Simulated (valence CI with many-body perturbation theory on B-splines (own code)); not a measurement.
**Level structure of Rg71+**

Level of theory: relativistic CI+MBPT: four valence electrons over a frozen Dirac-Fock core [Kr], a basis of 7 s, 7 p, 8 d, 6 f, 4 g, 1 h functions for each j, with the one-electron correlation potential Σ1, the two-electron term Σ2, the three-electron term Σ3, Breit, model QED; selected CI, second order for the rest, scaled by the run's own slope (own B-spline code, finite nucleus).

The last digits are not significant, and no measured levels were compared; by estimate large intervals hold to a few tenths of a per cent, small ones and those within an open d or f shell to about a per cent. Excitations out of the core, of the other parity, are not computed and may begin above about 249 eV (a cautious bound); beyond it only levels of the ground parity were kept, without lifetimes. The start configuration was taken from a lighter ion of the sequence.

Levels 1 to 31 of 31, with energies above the lowest level, (4d3/2^4) J=0. "Leading %" is the weight of the configuration and term that name the level; weights of strongly mixed levels are sums over their largest components and can fall short. In the jj column 3d3/2^4 stands for four electrons in 3d with j = 3/2. Lifetimes count E1, E2, E3, M1 and M2 decay at the calculated energies, and are blank where another channel may lead or the interval is too uncertain; long ones can be off by a factor of two.

| No. | Configuration | Term | J | E (× 10³ cm⁻¹) | Leading % | Lifetime | Second component | g | Leading jj |
| --- | --- | --- | --- | --- | --- | --- | --- | --- | --- |
| 1 | 4d4 | 3P | 0 | 0.00 | 62 |  | 21 % 4d4 5D |  | 4d3/2^4 (100 %) |
| 2 | 4d4 | 5D | 1 | 1170.6 | 51 | 28.0 ns | 49 % 4d4 3P | 1.489 | 4d3/2^3 4d5/2 (100 %) |
| 3 | 4d4 | 1G | 4 | 1240.0 | 28 |  | 27 % 4d4 3F | 1.043 | 4d3/2^3 4d5/2 (100 %) |
| 4 | 4d4 | 1D | 2 | 1263.4 | 22 | 10.4 μs | 21 % 4d4 3D | 1.160 | 4d3/2^3 4d5/2 (99 %) |
| 5 | 4d4 | 3F | 3 | 1278.5 | 32 |  | 20 % 4d4 3G | 1.079 | 4d3/2^3 4d5/2 (100 %) |
| 6 | 4d4 | 5D | 2 | 2385.4 | 63 |  | 15 % 4d4 3P | 1.359 | 4d3/2^2 4d5/2^2 (100 %) |
| 7 | 4d4 | 5D | 0 | 2391.2 | 68 |  | 25 % 4d4 1S |  | 4d3/2^2 4d5/2^2 (100 %) |
| 8 | 4d4 | 3H | 4 | 2410.4 | 41 |  | 30 % 4d4 5D | 1.123 | 4d3/2^2 4d5/2^2 (100 %) |
| 9 | 4d4 | 5D | 3 | 2419.7 | 46 |  | 24 % 4d4 3G | 1.195 | 4d3/2^2 4d5/2^2 (99 %) |
| 10 | 4d4 | 3H | 5 | 2439.6 | 65 |  | 35 % 4d4 3G | 1.079 | 4d3/2^2 4d5/2^2 (100 %) |
| 11 | 4d4 | 1I | 6 | 2458.8 | 58 |  | 42 % 4d4 3H | 1.057 | 4d3/2^2 4d5/2^2 (100 %) |
| 12 | 4d4 | 3D | 1 | 2472.2 | 48 |  | 36 % 4d4 3P | 1.006 | 4d3/2^2 4d5/2^2 (100 %) |
| 13 | 4d4 | 3F | 3 | 2481.4 | 45 |  | 26 % 4d4 3G | 1.026 | 4d3/2^2 4d5/2^2 (100 %) |
| 14 | 4d4 | 3G | 4 | 2492.1 | 49 |  | 43 % 4d4 1G | 1.029 | 4d3/2^2 4d5/2^2 (100 %) |
| 15 | 4d4 | 3F | 2 | 2500.9 | 35 |  | 29 % 4d4 3P | 1.057 | 4d3/2^2 4d5/2^2 (100 %) |
| 16 | 4d4 | 3F | 2 | 2570.5 | 56 |  | 26 % 4d4 3P | 0.943 | 4d3/2^2 4d5/2^2 (100 %) |
| 17 | 4d4 | 3F | 4 | 2598.4 | 64 |  | 32 % 4d4 1G | 1.161 | 4d3/2^2 4d5/2^2 (100 %) |
| 18 | 4d4 | 1D | 2 | 2676.2 | 57 |  | 20 % 4d4 3P | 1.066 | 4d3/2^2 4d5/2^2 (99 %) |
| 19 | 4d4 | 1S | 0 | 2777.2 | 63 |  | 36 % 4d4 3P |  | 4d3/2^2 4d5/2^2 (99 %) |
| 20 | 4d4 | 5D | 4 | 3630.4 | 45 |  | 23 % 4d4 3H | 1.182 | 4d3/2 4d5/2^3 (100 %) |
| 21 | 4d4 | 5D | 3 | 3634.7 | 41 |  | 37 % 4d4 3F | 1.245 | 4d3/2 4d5/2^3 (100 %) |
| 22 | 4d4 | 3D | 1 | 3663.3 | 39 |  | 31 % 4d4 3P | 1.099 | 4d3/2 4d5/2^3 (100 %) |
| 23 | 4d4 | 3G | 5 | 3676.1 | 65 |  | 35 % 4d4 3H | 1.129 | 4d3/2 4d5/2^3 (100 %) |
| 24 | 4d4 | 3H | 6 | 3679.5 | 58 |  | 42 % 4d4 1I | 1.084 | 4d3/2 4d5/2^3 (100 %) |
| 25 | 4d4 | 3F | 2 | 3718.6 | 45 |  | 34 % 4d4 3P | 1.040 | 4d3/2 4d5/2^3 (100 %) |
| 26 | 4d4 | 3D | 3 | 3729.4 | 37 |  | 26 % 4d4 1F | 1.078 | 4d3/2 4d5/2^3 (100 %) |
| 27 | 4d4 | 1S | 0 | 3767.8 | 59 |  | 36 % 4d4 3P |  | 4d3/2 4d5/2^3 (99 %) |
| 28 | 4d4 | 3P | 1 | 3810.4 | 83 |  | 13 % 4d4 3D | 1.358 | 4d3/2 4d5/2^3 (100 %) |
| 29 | 4d4 | 3F | 3 | 3813.1 | 61 |  | 34 % 4d4 1F | 1.051 | 4d3/2 4d5/2^3 (100 %) |
| 30 | 4d4 | 1G | 4 | 3814.2 | 58 |  | 25 % 4d4 3F | 1.049 | 4d3/2 4d5/2^3 (100 %) |
| 31 | 4d4 | 1D | 2 | 3829.0 | 47 |  | 27 % 4d4 3P | 1.113 | 4d3/2 4d5/2^3 (99 %) |

The ionisation energy to 4d3 2D_3/2 of the next ion comes out as 5445.5 eV. All 31 levels together are meant to be complete up to 2010.2 × 10³ cm⁻¹.

Run time: the calculation behind this took 40 s (wall time) on one thread of Intel Xeon at 2.3 GHz. The host was shared, so the time is rough.
